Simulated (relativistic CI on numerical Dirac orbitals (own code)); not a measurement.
**Sensitivity of the levels of Fm⁶⁷⁺ to α and to the nuclear radius**

Calculated at this level of theory: Dirac-Coulomb-Breit CI, orbitals from a KLI potential per configuration, derivatives by finite differences, unscaled Slater integrals, QED left out (own radial code, finite nucleus).

Configuration list (outside the closed core [Ar] 3d10): 4s2 4p3, 4s2 4p2 4d, 4s 4p4, 4s2 4p 4d2, 4p5, 4s2 4p2 4f, 4s 4p3 4d, 4s2 4p 4f2. Levels of other configurations are missing.

With x = (α/α₀)² − 1 an excitation energy changes as ω = ω₀ + qx; K = 2q/ω₀ is the relative enhancement. Terms are leading LS components, so labels can repeat. The field-shift factor is F = δν/δ⟨r²⟩ for the transition from the lowest level.

Lowest level 4s2 4p3 2P°_3/2.

```tsv
Level	ω₀ (cm⁻¹)	q (cm⁻¹)	K	F (GHz/fm²)
4s2 4p2 4d 2D_3/2	2050734	151300	0.148	156
4s2 4p2 4d 2D_5/2	2929596	988600	0.675	217
4s2 4p3 4S°_3/2	3883922	5.952e+06	3.07	-4990
4s2 4p3 2D°_5/2	3948190	5.936e+06	3.01	-4990
4s2 4p3 2P°_1/2	4036489	5.949e+06	2.95	-4980
4s2 4p2 4f 2F°_5/2	5121958	1.008e+06	0.394	312
4s 4p4 4P_5/2	5347823	6.376e+06	2.38	-32000
4s2 4p2 4f 2F°_7/2	5391422	1.236e+06	0.459	394
4s 4p4 2S_1/2	5550565	6.377e+06	2.3	-31100
4s 4p4 2P_3/2	5564369	6.344e+06	2.28	-29300
4s2 4p2 4d 4F_5/2	5923934	6.096e+06	2.06	-4840
4s2 4p2 4d 4D_1/2	5935908	6.103e+06	2.06	-4890
4s2 4p2 4d 4F_3/2	5938460	6.107e+06	2.06	-5320
```

At this charge energies of transitions that change n are usually good to better than 1 %, and those within a shell (Δn = 0) to a few per cent.
